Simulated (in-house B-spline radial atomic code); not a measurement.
The outermost shell (largest non-relativistic mean radius) with and without relativity; Dirac values are averaged over j. Computed with a radial B-spline atomic code at the basis-set limit: non-relativistic Hartree-Fock and Dirac-Hartree-Fock, averages of the configuration (point nuclei without relativity, finite nuclei with it).

For ions that NIST doesn't list, the configuration is carried over from the isoelectronic series.

```json
{"ion": "Mt3+", "configuration": "[Rn] 5f14 6d5 7s1", "outermost shell": "7s", "radius non-relativistic (bohr)": "2.9019", "radius Dirac (bohr)": "2.3566", "radius change (%)": "-18.791", "level non-relativistic (eV)": "-29.689", "level Dirac (eV)": "-37.823", "spin-orbit splitting (eV)": "-"}
{"ion": "Ds3+", "configuration": "[Rn] 5f14 6d5 7s2", "outermost shell": "?", "radius non-relativistic (bohr)": "?", "radius Dirac (bohr)": "?", "radius change (%)": "?", "level non-relativistic (eV)": "?", "level Dirac (eV)": "?", "spin-orbit splitting (eV)": "?"}
{"ion": "Rg3+", "configuration": "[Rn] 5f14 6d6 7s2", "outermost shell": "7s", "radius non-relativistic (bohr)": "2.7245", "radius Dirac (bohr)": "2.1999", "radius change (%)": "-19.255", "level non-relativistic (eV)": "-31.974", "level Dirac (eV)": "-41.191", "spin-orbit splitting (eV)": "-"}
{"ion": "Cn3+", "configuration": "[Rn] 5f14 6d7 7s2", "outermost shell": "7s", "radius non-relativistic (bohr)": "2.6764", "radius Dirac (bohr)": "2.1393", "radius change (%)": "-20.069", "level non-relativistic (eV)": "-32.583", "level Dirac (eV)": "-42.647", "spin-orbit splitting (eV)": "-"}
{"ion": "Fl3+", "configuration": "[Rn] 5f14 6d10 7s1", "outermost shell": "7s", "radius non-relativistic (bohr)": "2.6534", "radius Dirac (bohr)": "2.0443", "radius change (%)": "-22.954", "level non-relativistic (eV)": "-32.616", "level Dirac (eV)": "-45.114", "spin-orbit splitting (eV)": "-"}
{"ion": "Mc3+", "configuration": "[Rn] 5f14 6d10 7s2", "outermost shell": "?", "radius non-relativistic (bohr)": "?", "radius Dirac (bohr)": "?", "radius change (%)": "?", "level non-relativistic (eV)": "?", "level Dirac (eV)": "?", "spin-orbit splitting (eV)": "?"}
{"ion": "Lv3+", "configuration": "[Rn] 5f14 6d10 7s2 7p1", "outermost shell": "7p", "radius non-relativistic (bohr)": "2.7392", "radius Dirac (bohr)": "2.5235", "radius change (%)": "-7.8726", "level non-relativistic (eV)": "-30.726", "level Dirac (eV)": "-33.215", "spin-orbit splitting (eV)": "9.7055"}
{"ion": "Ts3+", "configuration": "[Rn] 5f14 6d10 7s2 7p2", "outermost shell": "7p", "radius non-relativistic (bohr)": "2.617", "radius Dirac (bohr)": "2.4158", "radius change (%)": "-7.6884", "level non-relativistic (eV)": "-32.758", "level Dirac (eV)": "-35.476", "spin-orbit splitting (eV)": "11.444"}
{"ion": "Og3+", "configuration": "[Rn] 5f14 6d10 7s2 7p3", "outermost shell": "7p", "radius non-relativistic (bohr)": "2.5089", "radius Dirac (bohr)": "2.3195", "radius change (%)": "-7.5493", "level non-relativistic (eV)": "-34.788", "level Dirac (eV)": "-37.769", "spin-orbit splitting (eV)": "13.337"}
```

Q: Fill in the row of Ds3+.

A: outermost shell: 7s; radius non-relativistic (bohr): 2.7759; radius Dirac (bohr): 2.2639; radius change (%): -18.444; level non-relativistic (eV): -31.343; level Dirac (eV): -39.754.

Q: Fill in the row of Mc3+.

A: outermost shell: 7s; radius non-relativistic (bohr): 2.5488; radius Dirac (bohr): 1.974; radius change (%): -22.551; level non-relativistic (eV): -34.302; level Dirac (eV): -47.188.

Cost: 18 timed runs behind this needed 0.12 to 2.4 s of wall time each (median 0.99 s), on one thread (processor not recorded).
